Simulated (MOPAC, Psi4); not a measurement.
Interaction energy of C3H6O ··· O2S (SMILES CC(C)=O and O=S=O). Monomers: optimised at B3LYP-D3(BJ) (def2-TZVP), held rigid. Orientation: a higher rigid-body minimum at GFN2-xTB. R is the distance of the centres of mass, along which the second monomer moves.

Geometry at R = 3.17 Å (first 10 atoms: monomer A):
```
13

C     -1.2837     0.1061     0.1336
C      0.1153     0.6195    -0.1262
C      1.2283    -0.4036    -0.0727
O      0.3323     1.7847    -0.3641
H     -1.3338    -0.3780     1.1122
H     -1.5486    -0.6521    -0.6079
H     -1.9966     0.9258     0.0906
H      2.1822     0.0704    -0.2907
H      1.2644    -0.8675     0.9164
H      1.0400    -1.2053    -0.7912
O      2.7010     1.7281    -2.0358
S      1.4705     2.4346    -2.2733
O      0.5016     1.8605    -3.1685
``` The table gives interaction energies.

| R / Å | A | B | C |
|---|---|---|---|
| 2.98 | 9.15 | 5.27 | 8.89 |
| 3.17 | 8.01 | -0.11 | 2.09 |
| 3.41 | 5.01 | -2.98 | -2.28 |
| 3.57 | 3.17 | -3.59 | -3.55 |
| 3.87 | 0.79 | -3.54 | -4.11 |
| 4.18 | -0.49 | -2.93 | -3.67 |
| 4.69 | -1.13 | -1.93 | -2.58 |
| 5.36 | -1.01 | -1.08 | -1.57 |
| 6.37 | -0.62 | -0.51 | -0.81 |
| 7.69 | -0.33 | -0.25 | -0.40 |

Energies in kcal/mol.

Problem. Which curve belongs to which method? The methods are HF/aug-cc-pVDZ, counterpoise-corrected (Psi4); Psi4 with PBE/def2-TZVP, counterpoise-corrected; PM3, restricted, heats of formation run with MOPAC.

Solution. A is PM3; B is PBE/def2-TZVP; C is HF/aug-cc-pVDZ.
